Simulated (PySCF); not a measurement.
diphosphane (H₄P₂), singlet, in the centrosymmetric anti conformer (not the polar gauche form), geometry from GFN2-xTB; PBE/def2-SVP, ddCOSMO(tetrahydrofuran) run with PySCF.

Here is a job for PySCF.
```python
from pyscf import gto, scf, dft, solvent

mol = gto.Mole()
mol.atom = '''
    P    -0.95749764   -0.49162795   -0.02783059
    P     0.95749764    0.49162795    0.02783059
    H    -1.49803048    0.29857828    0.98717514
    H    -1.46569209    0.34914249   -1.01862913
    H     1.46569209   -0.34914249    1.01862913
    H     1.49803048   -0.29857828   -0.98717514
'''
mol.basis = 'def2-svp'
mol.verbose = 4
mol.build()

mf = dft.RKS(mol)
mf.xc = 'pbe'
mf = mf.ddCOSMO()
mf.with_solvent.eps = 7.4257
mf.kernel()
mf.analyze()
```

What the program printed (banner, timings and long lists left out):

```
PySCF version 2.14.0

[INPUT] verbose = 4
[INPUT] num. atoms = 6
[INPUT] num. electrons = 34
[INPUT] charge = 0
[INPUT] spin (= nelec alpha-beta = 2S) = 0
[INPUT] symmetry False subgroup None
[INPUT] Mole.unit = angstrom
[INPUT] Symbol           X                Y                Z      unit          X                Y                Z       unit  Magmom
[INPUT]  1 P     -0.957497640000  -0.491627950000  -0.027830590000 AA   -1.809408304517  -0.929042180681  -0.052592192985 Bohr   0.0
[INPUT]  2 P      0.957497640000   0.491627950000   0.027830590000 AA    1.809408304517   0.929042180681   0.052592192985 Bohr   0.0
[INPUT]  3 H     -1.498030480000   0.298578280000   0.987175140000 AA   -2.830867333451   0.564231175944   1.865490651579 Bohr   0.0
[INPUT]  4 H     -1.465692090000   0.349142490000  -1.018629130000 AA   -2.769756633041   0.659783684549  -1.924930078204 Bohr   0.0
[INPUT]  5 H      1.465692090000  -0.349142490000   1.018629130000 AA    2.769756633041  -0.659783684549   1.924930078204 Bohr   0.0
[INPUT]  6 H      1.498030480000  -0.298578280000  -0.987175140000 AA    2.830867333451  -0.564231175944  -1.865490651579 Bohr   0.0

nuclear repulsion = 91.2261267953687
number of shells = 28
number of NR pGTOs = 100
number of NR cGTOs = 56
basis = def2-svp
ecp = {}

******** <class 'pyscf.solvent._attach_solvent.ddCOSMORKS'> ********
method = ddCOSMORKS
initial guess = minao
damping factor = 0
level_shift factor = 0
DIIS = <class 'pyscf.scf.diis.CDIIS'>
diis_start_cycle = 1
diis_space = 8
diis_damp = 0
SCF conv_tol = 1e-09
SCF conv_tol_grad = None
SCF max_cycles = 50
direct_scf = True
direct_scf_tol = 1e-13
XC library pyscf.dft.libxc version 7.1.2
    S. Lehtola, C. Steigemann, M. J. T. Oliveira, and M. A. L. Marques,  SoftwareX 7, 1–5 (2018)
XC functionals = pbe
    J. P. Perdew, K. Burke, and M. Ernzerhof,  Phys. Rev. Lett. 77, 3865 (1996)
    J. P. Perdew, K. Burke, and M. Ernzerhof,  Phys. Rev. Lett. 78, 1396 (1997)
    J. P. Perdew, K. Burke, and M. Ernzerhof,  Phys. Rev. Lett. 77, 3865 (1996)
    J. P. Perdew, K. Burke, and M. Ernzerhof,  Phys. Rev. Lett. 78, 1396 (1997)
radial grids:
    Treutler-Ahlrichs [JCP 102, 346 (1995); DOI:10.1063/1.469408] (M4) radial grids

becke partition: Becke, JCP 88, 2547 (1988); DOI:10.1063/1.454033
pruning grids: <function nwchem_prune>
grids dens level: 3
symmetrized grids: False
atomic radii adjust function: <function treutler_atomic_radii_adjust>
small_rho_cutoff = 0
******** <class 'pyscf.solvent.ddcosmo.ddCOSMO'> ********
lebedev_order = 17 (110 grids per sphere)
lmax = 6
eta = 0.1
eps = 7.4257
frozen = False
equilibrium_solvation = False
radial grids:
    Treutler-Ahlrichs [JCP 102, 346 (1995); DOI:10.1063/1.469408] (M4) radial grids

becke partition: Becke, JCP 88, 2547 (1988); DOI:10.1063/1.454033
pruning grids: <function nwchem_prune>
grids dens level: 3
symmetrized grids: False
atomic radii adjust function: <function treutler_atomic_radii_adjust>
Set gradient conv threshold to 3.16228e-05
Initial guess from minao.
tot grids = 77592
tot grids = 77592
ddCOSMO E_diel = -0.000206521088152335
Solvent Energy = -0.000206521088152335
init E= -684.518865947856
  HOMO = -0.245829344986187  LUMO = -0.0427715521102043  gap/eV = 5.52548
ddCOSMO E_diel = -0.00238817484051231
Solvent Energy = -0.00238817484051231
cycle= 1 E= -684.543077387147  delta_E= -0.0242  |g|= 0.121  |ddm|= 2.18
  HOMO = -0.186975918795163  LUMO = 0.0106583641739664  gap/eV = 5.37790
ddCOSMO E_diel = -0.00229967505192662
Solvent Energy = -0.00229967505192662
cycle= 2 E= -684.545782463081  delta_E= -0.00271  |g|= 0.0943  |ddm|= 0.606
  HOMO = -0.20557732939329  LUMO = -0.00865012711633639  gap/eV = 5.35866
ddCOSMO E_diel = -0.00236476813381665
Solvent Energy = -0.00236476813381665
cycle= 3 E= -684.548867190743  delta_E= -0.00308  |g|= 0.0207  |ddm|= 0.258
  HOMO = -0.205439314403689  LUMO = -0.00796124489994332  gap/eV = 5.37365
ddCOSMO E_diel = -0.00232020951543395
Solvent Energy = -0.00232020951543395
cycle= 4 E= -684.549000874029  delta_E= -0.000134  |g|= 0.00521  |ddm|= 0.0359
  HOMO = -0.20552766680352  LUMO = -0.00800862126485447  gap/eV = 5.37477
ddCOSMO E_diel = -0.00232469529433114
Solvent Energy = -0.00232469529433114
cycle= 5 E= -684.549012025934  delta_E= -1.12e-05  |g|= 0.000241  |ddm|= 0.00826
  HOMO = -0.20553390768913  LUMO = -0.00801133806724286  gap/eV = 5.37486
ddCOSMO E_diel = -0.00232708451781179
Solvent Energy = -0.00232708451781179
cycle= 6 E= -684.549012049299  delta_E= -2.34e-08  |g|= 5.78e-05  |ddm|= 0.000428
  HOMO = -0.205526367904847  LUMO = -0.00800748182893729  gap/eV = 5.37476
ddCOSMO E_diel = -0.00232657438312058
Solvent Energy = -0.00232657438312058
cycle= 7 E= -684.549012050635  delta_E= -1.34e-09  |g|= 5.97e-06  |ddm|= 0.000103
  HOMO = -0.205527365226374  LUMO = -0.00800793891004226  gap/eV = 5.37478
ddCOSMO E_diel = -0.0023266066430274
Solvent Energy = -0.0023266066430274
cycle= 8 E= -684.54901205065  delta_E= -1.55e-11  |g|= 1.75e-07  |ddm|= 9.8e-06
  HOMO = -0.20552739633275  LUMO = -0.00800796797731884  gap/eV = 5.37478
ddCOSMO E_diel = -0.00232660845837413
Solvent Energy = -0.00232660845837413
Extra cycle  E= -684.549012050648  delta_E= 2.27e-12  |g|= 1.8e-07  |ddm|= 6.51e-07
converged SCF energy = -684.549012050648
**** SCF Summaries ****
Total Energy =                        -684.549012050647775
Nuclear Repulsion Energy =              91.226126795368742
One-electron Energy =                -1127.697035277235500
Two-electron Energy =                  351.924223039677315
Two-electron Coulomb Energy =          399.562158850233743
DFT Exchange-Correlation Energy =      -47.637935810556435
HOMO-LUMO gap [eV] =                     5.374777411429376
**** MO energy ****
MO #1   energy= -76.2849980889459  occ= 2
MO #2   energy= -76.2849809204646  occ= 2
MO #3   energy= -6.30415320790565  occ= 2
MO #4   energy= -6.30412047221841  occ= 2
MO #5   energy= -4.52585135804615  occ= 2
MO #6   energy= -4.52557243655935  occ= 2
MO #7   energy= -4.52536770665261  occ= 2
MO #8   energy= -4.52534602003794  occ= 2
MO #9   energy= -4.52095290811366  occ= 2
MO #10  energy= -4.52089695633945  occ= 2
MO #11  energy= -0.632885752529434 occ= 2
MO #12  energy= -0.528142471423573 occ= 2
MO #13  energy= -0.372427233397893 occ= 2
MO #14  energy= -0.321508131638844 occ= 2
MO #15  energy= -0.310476079534616 occ= 2
MO #16  energy= -0.289283400050959 occ= 2
MO #17  energy= -0.20552739633275  occ= 2
MO #18  energy= -0.00800796797731884 occ= 0
MO #19  energy= 0.0102058501665261 occ= 0
MO #20  energy= 0.016956984195033  occ= 0
MO #21  energy= 0.0192792697430311 occ= 0
MO #22  energy= 0.0684948444803157 occ= 0
MO #23  energy= 0.263948949606072  occ= 0
MO #24  energy= 0.279300295265433  occ= 0
MO #25  energy= 0.30430968250389   occ= 0
 ** Mulliken pop on meta-lowdin orthogonal AOs  **
 ** Mulliken pop  **
 ** Mulliken atomic charges  **
charge of    0P =     -0.03944
charge of    1P =     -0.03944
charge of    2H =      0.01972
charge of    3H =      0.01973
charge of    4H =      0.01973
charge of    5H =      0.01972
Dipole moment(X, Y, Z, Debye): -0.00000, -0.00000,  0.00000
```
